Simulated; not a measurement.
Values are calculated unless marked as measured or tabulated.
All-electron atom: the radium ion Ra47+ in [Kr] 4d5. Level of theory: scalar-relativistic Kohn-Sham, PBEsol, spin-polarised, spherical densities, finite nucleus; open shells are filled with parallel spins first (spin-orbit coupling, left out, can overturn this in heavy ions); Fermi nuclear charge, rms radius 5.7211 fm (a radial shooting solver on a logarithmic mesh with Libxc functionals).

Radial electron density D(r) = 4 pi r^2 rho(r):

```
   r/bohr * D(r) (the largest magnitude, 169, reaches the edge; | marks zero)
 0.002031 |             *
  0.00229 |               *
 0.002603 |                  *
 0.002958 |                    *
 0.003362 |                       *
 0.003821 |                          *
 0.004343 |                             *
 0.004936 |                                *
 0.005566 |                                  *
 0.006326 |                                    *
  0.00719 |                                      *
 0.008171 |                                       *
 0.009287 |                                        *
  0.01056 |                                       *
    0.012 |                                       *
  0.01353 |                                     *
  0.01537 |                                    *
  0.01747 |                                   *
  0.01986 |                                   *
  0.02257 |                                     *
  0.02565 |                                        *
  0.02916 |                                            *
  0.03287 |                                                *
  0.03736 |                                                    *
  0.04246 |                                                      *
  0.04826 |                                                      *
  0.05485 |                                                   *
  0.06234 |                                               *
  0.07085 |                                           *
  0.07989 |                                         *
   0.0908 |                                           *
   0.1032 |                                              *
   0.1173 |                                                 *
   0.1333 |                                                *
   0.1515 |                                           *
   0.1722 |                                  *
   0.1942 |                         *
   0.2207 |                    *
   0.2508 |                  *
    0.285 |                   *
    0.324 |                  *
   0.3682 |               *
   0.4185 |          *
   0.4718 |     *
   0.5363 |  *
   0.6095 |*
   0.6927 *
   0.7873 *
   0.8948 *
    1.017 *
```

D(r) has 4 maxima, at r = 0.00936, 0.0446, 0.123, 0.297 bohr, and minima at 0.0185, 0.0805, 0.249 bohr, inside which lie 1.85, 10.92, 29.34 electrons.

Timing: the calculation behind this took 0.24 s (wall time) on one thread (processor not recorded).
